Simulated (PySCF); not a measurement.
**Successive ionisation energies of actinium**

Calculated with PySCF 2.14, two-component X2C-1e (Gaussian nucleus, no Breit or QED terms), each ion in its own even-tempered basis; GMP2 freezes the deep shells of the larger ions and drops the highest virtual spinors; eV.

```tsv
ion	configuration	GHF (spin-free)	GHF (screened spin-orbit)	GMP2 (screened spin-orbit)	NIST	kind
Ac⁴³⁺	[Kr] 4d10	2316.1	2296.5	2296.9	2298 ± 4	theoretical
Ac⁴⁴⁺	[Kr] 4d9	2379.8	2361.2	2361.7	2362 ± 4	theoretical
Ac⁴⁵⁺	[Kr] 4d8	2448.1	2429.6	2430.0	2430 ± 4	theoretical
Ac⁴⁶⁺	[Kr] 4d7	2517.5	2502.7	2502.6	2503 ± 4	theoretical
Ac⁴⁷⁺	[Kr] 4d6	2582.9	2572.2	2571.8	2572 ± 4	theoretical
Ac⁴⁸⁺	[Kr] 4d5	2673.0	2640.0	2639.8	2639 ± 4	theoretical
Ac⁴⁹⁺	[Kr] 4d4	2739.7	2764.1	2764.5	2762 ± 4	theoretical
Ac⁵⁰⁺	[Kr] 4d3	2810.8	2833.9	2834.4	2833 ± 4	theoretical
Ac⁵¹⁺	[Kr] 4d2	2882.3	2910.2	2910.2	2908 ± 4	theoretical
Ac⁵²⁺	[Kr] 4d1	2950.1	2980.8	2980.8	2980 ± 4	theoretical
Ac⁵³⁺	[Kr]	3327.6	3257.5	3259.0	3264 ± 5	theoretical
Ac⁵⁴⁺	[Ar] 3d10 4s2 4p5	3393.3	3324.8	3326.2	3334 ± 5	theoretical
```
